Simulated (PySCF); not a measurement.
What settings do to a single point of [Eu(H2O)8]3+

The sound run of [Eu(H2O)8]3+ (singlet in the valence; each metal's 4f electrons, 6 of them, lie in its core potential, out of spins and levels) uses PySCF 2.14.0, RKS TPSS, Eu lcecp-1-SVP with ECP52, O def2-SVP, H def2-SVP; non-relativistic Hamiltonian with scalar-relativistic core potentials where named; density fitting; no spin-orbit coupling, grid (50, 194), threshold 1e-8 Eh and 55 cycles, at the relaxed geometry:

```xyz
25

Eu    0.0000    0.0000    0.0005
O     2.0702   -0.0084    1.3440
H     2.2677   -0.5812    2.1160
H     2.8758    0.5390    1.2233
O     0.0084    2.0702    1.3440
H     0.5812    2.2677    2.1160
H    -0.5390    2.8758    1.2233
O    -2.0702    0.0084    1.3440
H    -2.2677    0.5812    2.1160
H    -2.8758   -0.5390    1.2233
O    -0.0084   -2.0702    1.3440
H    -0.5812   -2.2677    2.1160
H     0.5390   -2.8758    1.2233
O     1.4713    1.4566   -1.3434
H     1.6551    2.4131   -1.2249
H     2.0153    1.1889   -2.1151
O    -1.4566    1.4713   -1.3434
H    -2.4131    1.6551   -1.2249
H    -1.1889    2.0153   -2.1151
O    -1.4713   -1.4566   -1.3434
H    -1.6551   -2.4131   -1.2249
H    -2.0153   -1.1889   -2.1151
O     1.4566   -1.4713   -1.3434
H     2.4131   -1.6551   -1.2249
H     1.1889   -2.0153   -2.1151
```

There Eu1 has a Mulliken charge of 0.83 e and the dipole about the centre of mass is 0.01 D. Each run below changes one thing and starts from free metal ions and neutral atoms unless it says otherwise; with 55 cycles, smearing, a level shift and second-order steps follow where DIIS fails, and their cycles count. Energy shifts count from the sound run. On f atoms grids over 110 angular points are at least (60, 302).

```json
{"change": "cycle limit 5", "outcome": "not converged", "cycles": "5", "energy shift (eV)": "–", "largest force component (eV/Å)": "–", "charge on Eu1 (e)": "–", "dipole about the centre of mass (D)": "–"}
```

(1) One further run converged with energy shift (eV) 0.21, largest force component (eV/Å) 0.13, charge on Eu1 (e) 0.80, dipole about the centre of mass (D) 0.03. Which change was it?
A. threshold 1e-06
B. start from the bare core Hamiltonian, limit 91 cycles
C. grid (40, 110)

(2) And the other changes listed?

Forces carry noise of the integration grid, about 0.01 to 0.03 eV/Å.

No frequency check is given that shows the relaxed geometry to be a minimum. An lcecp potential fixes the number of 4f electrons, so in runs with it no electron can move into or out of that shell.

Answers

(1) C.

(2) 
| change | outcome | cycles | energy shift (eV) | largest force component (eV/Å) | charge on Eu1 (e) | dipole about the centre of mass (D) |
| --- | --- | --- | --- | --- | --- | --- |
| start from the bare core Hamiltonian, limit 91 cycles | converged | 12 | 0.0000 | 0.01 | 0.83 | 0.01 |
| threshold 1e-06 | converged | 8 | 0.0000 | 0.01 | 0.83 | 0.01 |

Cost: 6 timed runs behind this (inputs of 25 atoms; 1 unconverged or failed) lasted 13 s to 8.8 min of wall time each (median 33 s), on 4 threads of Arm Neoverse V2. The hosts were shared with other jobs, which can slow a run.
